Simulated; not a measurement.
Reactions of `N[SiH2]N[SiH](N)F`.

Program: an electronic-structure code. Geometries: PBE0-D4/def2-TZVP. ΔE: electronic, gas phase. CCSD(T)/CBS adds triple-zeta CCSD(T) − MP2 to the extrapolated MP2 energy (def2 sets, frozen cores). This one scheme is used for every species, atoms too. DFT in def2-TZVPP. Open shells (•) are unrestricted, without spin–orbit coupling. Spin–orbit coupling would lower the free atoms: a little for F. Bonds to Ge are less sure, by a few kJ/mol each and by 10 to 20 or more in all where they break to atoms, as the def2 sets lack core-valence functions. Scalar relativity is left out up to krypton. Each species was taken in one conformer, which may not be the lowest. Close contacts that the SMILES don't draw, and that count in the energies: H···Al 1.86 Å in `N[SiH2]B[CH2][AlH2]`.

```
                                                                        reaction  CCSD(T)/CBS(def2) (kcal/mol)
                         `N[SiH2]N[SiH](N)F` + `BO` → `BO[SiH2]N` + `N[SiH](N)F`                          -7.5
                                    `N[SiH2]N[SiH](N)F` → F• + `N[SiH]N[SiH2]N`•                             ?
                     `N[SiH2]N[SiH](N)F` + `CNC` → `CN(C)[SiH](N)F` + `N[SiH2]N`                           2.2
                       `N[SiH2]N[SiH](N)F` + `C=N` → `C=N[SiH2]N` + `N[SiH](N)F`                             ?
    `N[SiH2]N[SiH](N)F` + `NC[SiH](N)F` → `N[Si@H](F)[Si@@H](N)F` + `NCN[SiH2]N`                          38.1
                           `N[SiH2]N[SiH](N)F` + PH₃ → `N[SiH2]P` + `N[SiH](N)F`                             ?
    `N[SiH2]N[SiH](N)F` + `N[SiH](N)Cl` → `N[Si@H](F)N[Si@@H](N)Cl` + `N[SiH2]N`                           1.5
       `N[SiH2]N[SiH](N)F` + `N[SiH](N)F` → `N[Si@H](F)N[Si@H](N)F` + `N[SiH2]N`                           0.8
   `N[SiH2]N[SiH](N)F` + `CB[CH2][AlH2]` → `N[SiH2]B[CH2][AlH2]` + `CN[SiH](N)F`                          35.6
`N[SiH2]N[SiH](N)F` + `[NH2][GeH2][OH]` → `N[SiH2][O][GeH2][NH2]` + `N[SiH](N)F`                         -14.4
```

Problem. Fill in the missing values. (Best estimate.)

Solution. The calculation gave: `N[SiH2]N[SiH](N)F` → F• + `N[SiH]N[SiH2]N`•: +165.6 kcal/mol; `N[SiH2]N[SiH](N)F` + `C=N` → `C=N[SiH2]N` + `N[SiH](N)F`: +6.3 kcal/mol; `N[SiH2]N[SiH](N)F` + PH₃ → `N[SiH2]P` + `N[SiH](N)F`: +13.6 kcal/mol.

Largest T1 diagnostic: 0.014, for `BO`.

Wall times of runs on species here (4 to 15 atoms): PBE0-D4/def2-TZVPP single point (23 runs), 0.65 to 8.1 s each on 2 to 4 threads, plus one NVIDIA H100 GPU for 7 of the runs; CCSD(T)/def2-TZVPP single point (23 runs), 1 s to 14 min each on 2 to 4 threads, plus one NVIDIA H100 GPU for 8 of the runs; PBE0-D4/def2-TZVP relaxation (23 runs), 2.5 to 71 s each on 2 to 4 threads, plus one NVIDIA H100 GPU for 7 of the runs; PBE0-D4/def2-TZVP vibrational analysis (14 runs), 8.5 s to 3.4 min each on 2 to 4 threads. They ran on various AMD EPYC, Arm Neoverse and Intel Xeon processors (where recorded). Some hosts and some GPUs were shared, so the times are rough. The program was a development build.
